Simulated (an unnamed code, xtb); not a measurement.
One start, two levels: CH7Si2 (intended: SMILES [SiH3][CH][SiH3]), positions of Si1 and C2 exchanged.

```xyz
10

Si     0.1699    -0.3600    -0.5169
C     -0.2076     1.4254    -0.8809
Si     0.1470    -1.2598     1.1112
H      0.5145     1.8399    -2.0878
H     -1.6484     1.5981    -1.1169
H      0.1873     2.2704     0.2466
H      0.4178    -0.9708    -1.3788
H      1.3351    -2.1176     1.2140
H     -1.0423    -2.1218     1.1931
H      0.1266    -0.3039     2.2165
```
Charge 0, spin multiplicity 2.

With GFN2-xTB in xtb 6.7.1 the first stationary point (minimum) lies 275.3 kcal/mol below the start; it is an isomer of the intended structure (relative to the intended bonds: lost Si1–H4, Si1–H5, Si1–H6, C2–Si3 …; formed Si1–Si3, Si1–H7, C2–H4, C2–H5 …), SMILES C[SiH][SiH3]; point group C1.

Q: What does PBE0/def2-TZVP, unrestricted as run in the unnamed code give from the same start?

A: The same connectivity: the first stationary point (minimum) lies 203.5 kcal/mol below the start; the exchange itself already puts H4, H5 and H6 around C2, and Si3 and H7 next to Si1, so the relaxation settles into that isomer (relative to the intended bonds: lost Si1–H4, Si1–H5, Si1–H6, C2–Si3 …; formed Si1–Si3, Si1–H7, C2–H4, C2–H5 …), SMILES C[SiH][SiH3]; point group C1.
Bond lengths (Å): Si1–C2 1.881, Si1–Si3 2.329, Si1–H7 1.493, C2–H4 1.092, C2–H5 1.094, C2–H6 1.092, Si3–H8 1.488, Si3–H9 1.492, Si3–H10 1.489; angles (°): C2–Si1–Si3 115.6, C2–Si1–H7 110.8, Si3–Si1–H7 112.2, Si1–C2–H4 110.5, Si1–C2–H5 110.8, Si1–C2–H6 110.9, H4–C2–H5 108.0, H4–C2–H6 108.3, H5–C2–H6 108.2, Si1–Si3–H8 109.3, Si1–Si3–H9 113.5, Si1–Si3–H10 109.4, H8–Si3–H9 108.2, H8–Si3–H10 108.7 (the first ones only). GFN2-xTB: This xTB method has no spin polarisation; the multiplicity only sets the occupations.
PBE0: The intended structure (SMILES [SiH3][CH][SiH3]) lies 14.2 kcal/mol higher at this level.
PBE0: <S²> = 0.75. Bonds are judged by distance (1.2 times the sum of covalent radii, 1.32 for bridging hydrogen, 1.5 where pieces are held stiffly; atoms across a flat four-ring of two O, N, S or halogen bridges, and doubly bridged s-block atoms, are not joined).
